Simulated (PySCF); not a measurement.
Geometry:
```tsv
atom	x (Å)	y (Å)	z (Å)
In1	0.694	1.219	0.003
H2	2.388	0.982	0.051
H3	-0.349	2.574	-0.033
N4	-0.334	-0.550	-0.022
C5	-0.915	-1.599	-0.006
O6	-1.484	-2.626	0.007
```

Geometry: PBE0-D3(BJ)/def2-SVP; GIAO absolute shieldings from PySCF, gas phase, scalar relativity only through the core potential, averaged over equivalent atoms.

At KT2/pcSseg-1 (def2-TZVP on In) (111 basis functions, 8.8 s wall time on 1 thread of an Arm Neoverse V1, shared host):
```csv
atoms,σ (ppm)
H2/H3,25.06
N4,185.0
C5,60.4
O6,192.3
```

What do these become at PBE0/pcSseg-1 (def2-TZVP on In)?

Answers


| atoms | σ at PBE0/pcSseg-1 (def2-TZVP on In) | change |
| --- | --- | --- |
| H2/H3 | 25.41 | +0.35 |
| N4 | 196.4 | +11.4 |
| C5 | 52.9 | -7.5 |
| O6 | 198.2 | +5.9 |

The largest change is at N4 (nitrogen bonded to C, In). Cost: 111 basis functions, 6.5 s wall time on 1 thread of an Arm Neoverse V1, shared host.

In is described by an effective core potential, so it has no shielding of its own here; spin–orbit effects on the atoms bonded to it, which can be large, are absent, and the values of these neighbours are rough.
